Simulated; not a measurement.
Species: (NH2SiO1.5)8 cube (charge 0, multiplicity 1).

Computed with PBE-D3(BJ)/def2-SVP. No frequencies were computed at this level.

Input:
```yaml
crystal:
  periodic: [false, false, false]
  atoms:
    - { symbol: Si, position_ang: [2.11395, 0.022063, 1.612854] }
    - { symbol: Si, position_ang: [-0.034543, 2.193616, 1.545711] }
    - { symbol: Si, position_ang: [-2.202472, -0.012369, 1.475065] }
    - { symbol: Si, position_ang: [-0.034042, -2.198943, 1.516923] }
    - { symbol: Si, position_ang: [2.230081, 0.003812, -1.48285] }
    - { symbol: Si, position_ang: [0.096177, 2.205472, -1.520409] }
    - { symbol: Si, position_ang: [-2.092354, 0.034358, -1.587525] }
    - { symbol: Si, position_ang: [0.087814, -2.181799, -1.534832] }
    - { symbol: O, position_ang: [1.267335, 1.345961, 1.977457] }
    - { symbol: O, position_ang: [1.247855, -1.312592, 1.928874] }
    - { symbol: O, position_ang: [2.631403, -0.003003, 0.086022] }
    - { symbol: O, position_ang: [-1.377197, 1.327131, 1.828611] }
    - { symbol: O, position_ang: [0.004845, 2.693743, 0.013482] }
    - { symbol: O, position_ang: [-1.401135, -1.373634, 1.807018] }
    - { symbol: O, position_ang: [-2.668247, -0.000837, -0.07922] }
    - { symbol: O, position_ang: [0.003699, -2.711379, -0.012808] }
    - { symbol: O, position_ang: [1.417388, 1.345941, -1.856325] }
    - { symbol: O, position_ang: [1.424327, -1.342614, -1.860929] }
    - { symbol: O, position_ang: [-1.232245, 1.359059, -1.912686] }
    - { symbol: O, position_ang: [-1.232434, -1.307295, -1.893364] }
    - { symbol: N, position_ang: [3.529499, 0.113812, 2.579659] }
    - { symbol: H, position_ang: [4.182312, -0.64904, 2.523719] }
    - { symbol: H, position_ang: [3.417836, 0.410031, 3.534096] }
    - { symbol: N, position_ang: [0.014015, 3.624762, 2.490691] }
    - { symbol: H, position_ang: [0.040173, 3.526707, 3.490699] }
    - { symbol: H, position_ang: [-0.594903, 4.379274, 2.22587] }
    - { symbol: N, position_ang: [-3.543279, -0.012834, 2.550152] }
    - { symbol: H, position_ang: [-4.121136, -0.835742, 2.566463] }
    - { symbol: H, position_ang: [-4.117703, 0.812537, 2.564776] }
    - { symbol: N, position_ang: [0.067588, -3.625505, 2.466929] }
    - { symbol: H, position_ang: [-0.504551, -4.405908, 2.194389] }
    - { symbol: H, position_ang: [0.061964, -3.519728, 3.466749] }
    - { symbol: N, position_ang: [3.597665, 0.007043, -2.520728] }
    - { symbol: H, position_ang: [4.173745, -0.817526, -2.522033] }
    - { symbol: H, position_ang: [4.172853, 0.832237, -2.511149] }
    - { symbol: N, position_ang: [0.243645, 3.640207, -2.449574] }
    - { symbol: H, position_ang: [-0.456471, 4.351524, -2.329789] }
    - { symbol: H, position_ang: [0.484042, 3.541507, -3.420691] }
    - { symbol: N, position_ang: [-3.48589, 0.150523, -2.586584] }
    - { symbol: H, position_ang: [-4.212266, -0.531868, -2.45331] }
    - { symbol: H, position_ang: [-3.33772, 0.313441, -3.567619] }
    - { symbol: N, position_ang: [0.202956, -3.598289, -2.496818] }
    - { symbol: H, position_ang: [0.43106, -3.483329, -3.468897] }
    - { symbol: H, position_ang: [-0.495741, -4.310824, -2.378067] }
basis:
  gaussian: { orbitals: def2-svp }
hamiltonian:
  xc: pbe
  dispersion: d3bj
relax:
  max_steps: 150
  f_tol: 0.02
scf:
  lower_state_search: "off"
```

Output:

```
[...]
these checks for a lower state are left out or cut short: stability, starts, cluster_reference, orbital_swaps, neighbouring_geometries, increment
5588 factors; their error is unknown
mean field evaluation 1: about -99584.4380 eV, gradient 2.4e2 eV
mean field evaluation 2: about -99399.2024 eV, gradient 3.7e2 eV
mean field evaluation 4: about -99683.7197 eV, gradient 1.9e1 eV
mean field evaluation 8: about -99684.4344 eV, gradient 9.0e-2 eV
mean field evaluation 16: about -99684.0636 eV, gradient 1.7e-4 eV
mean field -99684.06363893 eV, -3663.3217704455 hartree, gradient 1.8e-6 eV, S^2 0.000000; 0 other end points of the search recorded, 0 dependent functions left out
reference -99684.06372787 eV, -3663.3217737140 hartree; 140, 140 occupied and 364, 364 virtual orbitals, 5588 factors
relax step   1: F+E_penalty+E_count = -99686.15546295 eV  Δ(F+E_penalty+E_count) = +0.000e0 eV  max|allowed force component| = 2.054e0 eV/Å  Δτ_max = 0.0000 Å  (22 SCF iters, accepted)
these checks for a lower state are left out or cut short: stability, starts, cluster_reference, orbital_swaps, neighbouring_geometries, increment
5588 factors; their error is unknown
mean field -99685.00532904 eV, -3663.3563769188 hartree, gradient 1.6e-6 eV, S^2 0.000000; 0 other end points of the search recorded, 0 dependent functions left out
reference -99685.00541928 eV, -3663.3563802351 hartree; 140, 140 occupied and 364, 364 virtual orbitals, 5588 factors
relax step   2: F+E_penalty+E_count = -99687.04367311 eV  Δ(F+E_penalty+E_count) = -8.882e-1 eV  max|allowed force component| = 1.180e0 eV/Å  Δτ_max = 0.0593 Å  (20 SCF iters, accepted)
these checks for a lower state are left out or cut short: stability, starts, cluster_reference, orbital_swaps, neighbouring_geometries, increment
5588 factors; their error is unknown
mean field evaluation 32: about -99685.4978 eV, gradient 1.3e1 eV
mean field -99685.34072520 eV, -3663.3687025002 hartree, gradient 2.4e-6 eV, S^2 0.000000; 0 other end points of the search recorded, 0 dependent functions left out
reference -99685.34081558 eV, -3663.3687058216 hartree; 140, 140 occupied and 364, 364 virtual orbitals, 5588 factors
relax step   3: F+E_penalty+E_count = -99687.33244137 eV  Δ(F+E_penalty+E_count) = -2.888e-1 eV  max|allowed force component| = 3.485e-1 eV/Å  Δτ_max = 0.0617 Å  (19 SCF iters, accepted)
these checks for a lower state are left out or cut short: stability, starts, cluster_reference, orbital_swaps, neighbouring_geometries, increment
5588 factors; their error is unknown
mean field -99685.37266753 eV, -3663.3698763593 hartree, gradient 1.3e-6 eV, S^2 0.000000; 0 other end points of the search recorded, 0 dependent functions left out
reference -99685.37275812 eV, -3663.3698796883 hartree; 140, 140 occupied and 364, 364 virtual orbitals, 5588 factors
relax step   4: F+E_penalty+E_count = -99687.35789451 eV  Δ(F+E_penalty+E_count) = -2.545e-2 eV  max|allowed force component| = 4.886e-2 eV/Å  Δτ_max = 0.0250 Å  (21 SCF iters, accepted)
these checks for a lower state are left out or cut short: stability, starts, cluster_reference, orbital_swaps, neighbouring_geometries, increment
5588 factors; their error is unknown
mean field -99685.37306847 eV, -3663.3698910934 hartree, gradient 1.5e-6 eV, S^2 0.000000; 0 other end points of the search recorded, 0 dependent functions left out
reference -99685.37315912 eV, -3663.3698944250 hartree; 140, 140 occupied and 364, 364 virtual orbitals, 5588 factors
relax step   5: F+E_penalty+E_count = -99687.35871782 eV  Δ(F+E_penalty+E_count) = -8.233e-4 eV  max|allowed force component| = 9.305e-2 eV/Å  Δτ_max = 0.0386 Å  (20 SCF iters, accepted)
these checks for a lower state are left out or cut short: stability, starts, cluster_reference, orbital_swaps, neighbouring_geometries, increment
5588 factors; their error is unknown
mean field -99685.37276886 eV, -3663.3698800831 hartree, gradient 1.7e-6 eV, S^2 0.000000; 0 other end points of the search recorded, 0 dependent functions left out
reference -99685.37285955 eV, -3663.3698834157 hartree; 140, 140 occupied and 364, 364 virtual orbitals, 5588 factors
relax step   6: F+E_penalty+E_count = -99687.35967256 eV  Δ(F+E_penalty+E_count) = -9.547e-4 eV  max|allowed force component| = 1.155e-1 eV/Å  Δτ_max = 0.0221 Å  (20 SCF iters, accepted)
these checks for a lower state are left out or cut short: stability, starts, cluster_reference, orbital_swaps, neighbouring_geometries, increment
5588 factors; their error is unknown
mean field evaluation 64: about -99685.3716 eV, gradient 2.6e-3 eV
mean field -99685.37159754 eV, -3663.3698370379 hartree, gradient 2.3e-6 eV, S^2 0.000000; 0 other end points of the search recorded, 0 dependent functions left out
reference -99685.37168872 eV, -3663.3698403886 hartree; 140, 140 occupied and 364, 364 virtual orbitals, 5588 factors
relax step   7: F+E_penalty+E_count = -99687.35973158 eV  Δ(F+E_penalty+E_count) = -5.902e-5 eV  max|allowed force component| = 3.254e-1 eV/Å  Δτ_max = 0.1510 Å  (19 SCF iters, accepted)
these checks for a lower state are left out or cut short: stability, starts, cluster_reference, orbital_swaps, neighbouring_geometries, increment
5588 factors; their error is unknown
mean field -99685.37316256 eV, -3663.3698945514 hartree, gradient 2.7e-6 eV, S^2 0.000000; 0 other end points of the search recorded, 0 dependent functions left out
reference -99685.37325369 eV, -3663.3698979001 hartree; 140, 140 occupied and 364, 364 virtual orbitals, 5588 factors
relax step   8: F+E_penalty+E_count = -99687.36960980 eV  Δ(F+E_penalty+E_count) = -9.878e-3 eV  max|allowed force component| = 1.359e-1 eV/Å  Δτ_max = 0.1188 Å  (18 SCF iters, accepted)
these checks for a lower state are left out or cut short: stability, starts, cluster_reference, orbital_swaps, neighbouring_geometries, increment
5588 factors; their error is unknown
mean field -99685.37408125 eV, -3663.3699283125 hartree, gradient 1.4e-6 eV, S^2 0.000000; 0 other end points of the search recorded, 0 dependent functions left out
reference -99685.37417226 eV, -3663.3699316572 hartree; 140, 140 occupied and 364, 364 virtual orbitals, 5588 factors
relax step   9: F+E_penalty+E_count = -99687.37427529 eV  Δ(F+E_penalty+E_count) = -4.665e-3 eV  max|allowed force component| = 6.567e-2 eV/Å  Δτ_max = 0.0210 Å  (21 SCF iters, accepted)
these checks for a lower state are left out or cut short: stability, starts, cluster_reference, orbital_swaps, neighbouring_geometries, increment
5588 factors; their error is unknown
mean field -99685.37571023 eV, -3663.3699881766 hartree, gradient 2.9e-6 eV, S^2 0.000000; 0 other end points of the search recorded, 0 dependent functions left out
reference -99685.37580103 eV, -3663.3699915134 hartree; 140, 140 occupied and 364, 364 virtual orbitals, 5588 factors
relax step  10: F+E_penalty+E_count = -99687.38437402 eV  Δ(F+E_penalty+E_count) = -1.010e-2 eV  max|allowed force component| = 1.578e-2 eV/Å  Δτ_max = 0.0879 Å  (18 SCF iters, accepted)
these checks for a lower state are left out or cut short: stability, starts, cluster_reference, orbital_swaps, neighbouring_geometries, increment
5588 factors; their error is unknown
mean field -99685.36520252 eV, -3663.3696020252 hartree, gradient 1.3e-6 eV, S^2 0.000000; 0 other end points of the search recorded, 0 dependent functions left out
reference -99685.36529319 eV, -3663.3696053575 hartree; 140, 140 occupied and 364, 364 virtual orbitals, 5588 factors
relax step  11: F+E_penalty+E_count = -99687.38448971 eV  Δ(F+E_penalty+E_count) = -1.157e-4 eV  max|allowed force component| = 1.844e-1 eV/Å  Δτ_max = 0.1245 Å  (19 SCF iters, accepted)
these checks for a lower state are left out or cut short: stability, starts, cluster_reference, orbital_swaps, neighbouring_geometries, increment
5588 factors; their error is unknown
mean field evaluation 96: about -99685.7405 eV, gradient 5.6e-2 eV
mean field -99685.36958578 eV, -3663.3697631071 hartree, gradient 1.3e-6 eV, S^2 0.000000; 0 other end points of the search recorded, 0 dependent functions left out
reference -99685.36967641 eV, -3663.3697664377 hartree; 140, 140 occupied and 364, 364 virtual orbitals, 5588 factors
relax step  12: F+E_penalty+E_count = -99687.38673185 eV  Δ(F+E_penalty+E_count) = -2.242e-3 eV  max|allowed force component| = 7.836e-2 eV/Å  Δτ_max = 0.0403 Å  (20 SCF iters, accepted)
these checks for a lower state are left out or cut short: stability, starts, cluster_reference, orbital_swaps, neighbouring_geometries, increment
5588 factors; their error is unknown
mean field -99685.37164958 eV, -3663.3698389503 hartree, gradient 1.2e-6 eV, S^2 0.000000; 0 other end points of the search recorded, 0 dependent functions left out
reference -99685.37174022 eV, -3663.3698422812 hartree; 140, 140 occupied and 364, 364 virtual orbitals, 5588 factors
relax step  13: F+E_penalty+E_count = -99687.38825403 eV  Δ(F+E_penalty+E_count) = -1.522e-3 eV  max|allowed force component| = 1.304e-2 eV/Å  Δτ_max = 0.0164 Å  (21 SCF iters, accepted)
Total energy: -99687.38834467 eV, -3663.4439511279 hartree
Atom 0 at     2.175374     0.018972     1.646102 Å, force    -0.006146    -0.013036    -0.005308 eV/Å
Atom 1 at    -0.040990     2.265241     1.594516 Å, force    -0.007472    -0.005390     0.001062 eV/Å
Atom 2 at    -2.231223    -0.031948     1.557107 Å, force     0.000766    -0.004969    -0.004850 eV/Å
Atom 3 at    -0.004595    -2.270007     1.557010 Å, force    -0.000313    -0.000556    -0.007440 eV/Å
Atom 4 at     2.285930     0.004424    -1.534390 Å, force    -0.009064    -0.003990     0.000280 eV/Å
Atom 5 at     0.123630     2.281325    -1.549742 Å, force    -0.004968    -0.009732     0.002383 eV/Å
Atom 6 at    -2.139108     0.058985    -1.598451 Å, force     0.006039    -0.004215     0.001115 eV/Å
Atom 7 at     0.071882    -2.227784    -1.591599 Å, force    -0.002630     0.004488     0.002994 eV/Å
Atom 8 at     1.401437     1.474740     1.813149 Å, force    -0.001532     0.005107     0.003985 eV/Å
Atom 9 at     1.142973    -1.208461     2.103496 Å, force     0.001635     0.003390     0.000163 eV/Å
Atom 10 at     2.606366    -0.274541     0.073539 Å, force     0.003996     0.005342     0.001895 eV/Å
Atom 11 at    -1.251708     1.212665     2.043411 Å, force     0.008651     0.005477    -0.000813 eV/Å
Atom 12 at    -0.233716     2.717717     0.011209 Å, force     0.000691     0.003706    -0.001258 eV/Å
Atom 13 at    -1.486381    -1.509248     1.659891 Å, force     0.001855    -0.000431     0.003630 eV/Å
Atom 14 at    -2.653116     0.245030    -0.033653 Å, force    -0.001979     0.006316     0.005280 eV/Å
Atom 15 at     0.249391    -2.724949    -0.018411 Å, force     0.002850    -0.001389     0.003337 eV/Å
Atom 16 at     1.580956     1.501706    -1.661719 Å, force     0.009608     0.000180     0.000314 eV/Å
Atom 17 at     1.285479    -1.203878    -2.071917 Å, force     0.001409     0.002091    -0.004944 eV/Å
Atom 18 at    -1.069016     1.237067    -2.062323 Å, force    -0.000624     0.004040    -0.000809 eV/Å
Atom 19 at    -1.378365    -1.419970    -1.725828 Å, force     0.000523     0.001862    -0.005116 eV/Å
Atom 20 at     3.593739     0.112179     2.607317 Å, force     0.000368     0.001082     0.000615 eV/Å
Atom 21 at     4.161804    -0.730687     2.715649 Å, force    -0.001301     0.000001    -0.000586 eV/Å
Atom 22 at     3.512549     0.609859     3.496324 Å, force    -0.000405     0.002277     0.003957 eV/Å
Atom 23 at    -0.049707     3.710172     2.517232 Å, force     0.001941    -0.000111     0.005929 eV/Å
Atom 24 at    -0.213467     3.660456     3.524257 Å, force    -0.000502    -0.001959    -0.002583 eV/Å
Atom 25 at    -0.528370     4.512893     2.105102 Å, force    -0.002766     0.003279    -0.001882 eV/Å
Atom 26 at    -3.579971    -0.082012     2.621794 Å, force     0.004969     0.005762    -0.000399 eV/Å
Atom 27 at    -4.156033    -0.926332     2.590694 Å, force    -0.003918    -0.000317     0.000383 eV/Å
Atom 28 at    -4.173028     0.749767     2.670291 Å, force    -0.001207    -0.002096     0.001311 eV/Å
Atom 29 at     0.097309    -3.702996     2.497816 Å, force     0.000592    -0.002542     0.003096 eV/Å
Atom 30 at    -0.390049    -4.528107     2.141900 Å, force     0.000524     0.000914     0.001457 eV/Å
Atom 31 at    -0.032289    -3.618660     3.508496 Å, force     0.000809    -0.001817    -0.000756 eV/Å
Atom 32 at     3.669808     0.001346    -2.549835 Å, force     0.005398    -0.003150    -0.003508 eV/Å
Atom 33 at     4.144358    -0.895732    -2.677668 Å, force    -0.002685    -0.000905     0.000479 eV/Å
Atom 34 at     4.355499     0.746246    -2.403768 Å, force    -0.001467     0.003557     0.001628 eV/Å
Atom 35 at     0.249218     3.714052    -2.484559 Å, force    -0.001349     0.004280    -0.003403 eV/Å
Atom 36 at    -0.554028     4.346084    -2.504599 Å, force     0.000137    -0.001275     0.001679 eV/Å
Atom 37 at     0.658874     3.624204    -3.416949 Å, force     0.002576    -0.002358    -0.000219 eV/Å
Atom 38 at    -3.523783     0.212133    -2.606757 Å, force    -0.007970    -0.000733    -0.005110 eV/Å
Atom 39 at    -4.315063    -0.405559    -2.411317 Å, force     0.000804     0.001483     0.000524 eV/Å
Atom 40 at    -3.358410     0.265410    -3.614701 Å, force     0.000498     0.000517     0.003290 eV/Å
Atom 41 at     0.184846    -3.629356    -2.578077 Å, force     0.000422    -0.006543    -0.003351 eV/Å
Atom 42 at     0.255456    -3.484631    -3.587803 Å, force     0.000315     0.001295    -0.000028 eV/Å
Atom 43 at    -0.444561    -4.408112    -2.372234 Å, force     0.000924     0.001069     0.001575 eV/Å
Dipole moment:    -0.541341    -0.256264    -0.059540 e Å
Checks for a lower state left out: stability, starts, cluster_reference, orbital_swaps, neighbouring_geometries, increment
```

Cost: roughly 8 core-minutes.
